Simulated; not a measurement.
Computed with an electronic-structure code on PBE0-D4/def2-TZVP structures; ΔE is electronic, products minus reactants. CBS: MP2 limit from def2 TZ/QZ plus the TZ coupled-cluster correction, frozen cores. Functionals use def2-TZVPP. B3LYP here is the variant with VWN-RPA as its local correlation; programs differ in this. Each species was taken in one conformer, which may not be the lowest.

Consider the ligand exchange at the Si–O bond: `FC(F)(F)O[SiH](Cl)Cl` + `C=C[SiH2]N` → `C=C[SiH2]N[SiH](Cl)Cl` + `OC(F)(F)F`.

`FC(F)(F)O[SiH](Cl)Cl`:

Z-matrix (Å, degrees):
```
C
F 1 1.330
F 1 1.341 2 107.5
F 1 1.324 2 108.2 3 -116.5
O 1 1.338 2 111.5 3 122.8
Si 5 1.654 1 129.0 2 -91.2
Cl 6 2.024 5 110.1 1 54.7
Cl 6 2.019 5 104.5 1 173.9
H 6 1.467 5 110.8 1 -67.0
```

`C=C[SiH2]N`:

Cartesian coordinates in Å:
```
C 1.766 -0.172 0.118
C 0.842 0.651 0.605
Si -0.975 0.481 0.223
N -1.376 -0.829 -0.810
H 2.823 -0.065 0.346
H 1.497 -0.996 -0.538
H 1.168 1.461 1.258
H -1.438 1.736 -0.429
H -1.710 0.295 1.504
H -1.389 -1.777 -0.475
H -1.208 -0.786 -1.801
```

`C=C[SiH2]N[SiH](Cl)Cl`:

Cartesian coordinates in Å:
```
C -1.964 0.500 0.589
C -1.162 -0.084 1.474
Si 0.670 -0.256 1.241
N 1.204 0.376 -0.292
Si 1.044 -0.239 -1.864
Cl -0.099 0.998 -3.039
Cl 0.137 -2.060 -1.729
H -1.584 0.919 -0.338
H -3.036 0.582 0.746
H -1.605 -0.489 2.384
H 1.396 0.530 2.276
H 1.061 -1.682 1.370
H 1.616 1.299 -0.237
H 2.322 -0.394 -2.580
```

`OC(F)(F)F`:

Cartesian coordinates in Å:
```
O 0.238 -0.081 1.062
C -0.178 0.146 -0.193
F 0.812 0.576 -0.986
F -1.122 1.068 -0.160
F -0.677 -0.955 -0.770
H 0.928 -0.754 1.047
```

Task: Is it downhill or uphill in electronic energy at CCSD(T)/CBS, and by how much? (Best estimate.)

Result: Computed: Uphill: ΔE = +9.2 kJ/mol.

Task: What do these levels give: PBE-D4, r2SCAN-D4, B2PLYP, B3LYP, CCSD(T)/def2-TZVPP, MP2/CBS(def2)? (Estimate.)

Result: the program gave: PBE-D4 5.5, r2SCAN-D4 11.7, B2PLYP 15.6, B3LYP 20.2, CCSD(T)/def2-TZVPP 8.9, MP2/CBS(def2) 6.6 kJ/mol.

Largest T1 diagnostic among the species: 0.011.

The D4 term adds −10.7 kJ/mol with B3LYP and −6.3 kJ/mol with PBE0; it sums over pairs of atoms, weighted by their polarisabilities, and B3LYP, whose exchange is more repulsive, gets the larger term. In def2-TZVPP, CCSD(T) changes the Hartree–Fock value by −13.5 kJ/mol (the triples alone add −2.2 kJ/mol) and MP2 changes it by −16.1 kJ/mol.

Wall times of runs on species here (6 to 14 atoms): PBE0-D4/def2-TZVPP single point (4 runs), 1.6 to 6.5 s each on 2 threads, plus one NVIDIA H100 GPU for 2 of the runs; r2SCAN-D4/def2-TZVPP single point (4 runs), 2.7 to 12 s each on 2 threads, plus one NVIDIA H100 GPU for 2 of the runs; CCSD(T)/def2-TZVPP single point (4 runs), 10 s to 3.6 min each on 2 threads, plus one NVIDIA H100 GPU for 2 of the runs; PBE0-D4/def2-TZVP vibrational analysis (2 runs), 60 s to 5.3 min each on 2 threads. The processor was AMD EPYC 7R13 (where recorded). Some hosts and some GPUs were shared with other jobs. The program was a development build.
